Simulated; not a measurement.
Values are calculated unless marked as measured or tabulated.
Bk, configuration [Xe] 4f14 5d10 5f9.5 6s1.5 6p6 7s2 (fractional occupations, a model configuration).

Code: a radial shooting solver on a logarithmic mesh with Libxc functionals. Model: Dirac Kohn-Sham, PBE, spin-unpolarised, spherical densities, point nucleus; open shells fill j = l - 1/2 first.

Energy parts (hartree):
part                       energy
total                 -32228.2892
kinetic                40873.3521
electron-nucleus      -84500.6366
Hartree                11928.2699
exchange-correlation    -529.2747

Orbitals (lengths in bohr, moments of r in powers of bohr):
orbital  occ.  eigenvalue (hartree)      <r^2>   <1/r>      <r>
1s1/2       2             -4851.261  0.0002239   136.2  0.01257
2s1/2       2             -924.5719   0.003270   34.81  0.05193
2p1/2       2             -892.5818   0.002228   34.64  0.04175
2p3/2       4             -708.7382   0.003388   24.24  0.05270
3s1/2       2             -237.2187    0.02122   12.56   0.1356
3p1/2       2             -222.7595    0.01897   12.44   0.1270
3p3/2       4             -179.8035    0.02503   9.677   0.1467
3d3/2       4             -157.5662    0.01865   9.581   0.1261
3d5/2       6             -149.1389    0.02024   9.058   0.1317
4s1/2       2             -62.22475    0.09730   5.385   0.2933
4p1/2       2             -55.62458    0.09648   5.264   0.2909
4p3/2       4             -44.12847     0.1228   4.319   0.3288
4d3/2       4             -33.82963     0.1205   4.144   0.3234
4d5/2       6             -31.75949     0.1286   3.960   0.3344
4f5/2       6             -18.19434     0.1186   3.712   0.3190
4f7/2       8             -17.63120     0.1224   3.643   0.3243
5s1/2       2             -14.07069     0.4048   2.425   0.6016
5p1/2       2             -11.41318     0.4349   2.309   0.6221
5p3/2       4              -8.52654     0.5543   1.950   0.7027
5d3/2       4              -4.67319     0.6825   1.729   0.7750
5d5/2       6              -4.24497     0.7328   1.656   0.8031
5f5/2       6              -0.14704      1.949   1.103    1.238
5f7/2     3.5              -0.09457      2.190   1.062    1.299
6s1/2     1.5              -1.98597      1.989   1.007    1.333
6p1/2       2              -1.21345      2.518  0.8876    1.494
6p3/2       4              -0.77101      3.554  0.7287    1.771
7s1/2       2              -0.14580      18.02  0.3150    3.977

The highest occupied level is 5f7/2 at -2.573 eV. Summed over all electrons, <r^2> = 92.88 bohr^2, which gives a Langevin (diamagnetic) susceptibility term of -73.6 x 10^-6 cm^3/mol. The density falls to 0.001 e/bohr^3 at r = 5.12 bohr.

The run behind this took 0.49 s of wall time on one thread (processor not recorded).
